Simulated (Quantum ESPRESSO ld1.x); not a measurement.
Q: Species: Es. Configuration: [Hg] 5f11 6p4 7s2 6f2 (not the ground configuration). Calculated with ld1.x of Quantum ESPRESSO 7.5: Dirac Kohn-Sham, Engel-Vosko exchange with Perdew-Wang LDA correlation, spin-unpolarised, spherical densities, point nucleus; open shells fill j = l - 1/2 first. Some entries of the table are withheld. Estimate them.

orbital  occ.  eigenvalue (hartree)  <r> (bohr)
1s1/2       2              -5108.04     0.01216
2s1/2       2              -982.026     0.05020
2p1/2       2              -948.164     0.04024
2p3/2       4              -744.040     0.05149
3s1/2       2              -253.938      0.1313
3p1/2       2              -238.734      0.1229
3p3/2       4              -190.785      0.1430
3d3/2       4              -167.818      0.1227
3d5/2       6              -158.551      0.1285
4s1/2       2              -67.7847      0.2834
4p1/2       2              -60.8231         (1)
4p3/2       4              -47.8676         (2)
4d3/2       4              -37.1390      0.3132
4d5/2       6              -34.8293      0.3242
4f5/2       6              -20.6946      0.3075
4f7/2       8              -20.0571      0.3128
5s1/2       2              -15.9171      0.5786
5p1/2       2              -13.0841      0.5972
5p3/2       4              -9.78199      0.6783
5d3/2       4              -5.70182      0.7438
5d5/2       6              -5.21360      0.7715
6s1/2       2              -2.71736       1.266
6p1/2       2              -1.86867       1.401
6p3/2       2              -1.32836       1.646
5f5/2       6              -0.78993       1.089
5f7/2       5              -0.72174       1.122
7s1/2       2              -0.45835       3.122
6f5/2       2              -0.02595         (3)
6f7/2       0              -0.02577         (4)

A: 
(1) 4p1/2 <r> (bohr): 0.2808
(2) 4p3/2 <r> (bohr): 0.3192
(3) 6f5/2 <r> (bohr): 10.15
(4) 6f7/2 <r> (bohr): 10.22

Cost: the run behind this needed 1.4 s (wall time) on one thread (processor not recorded).
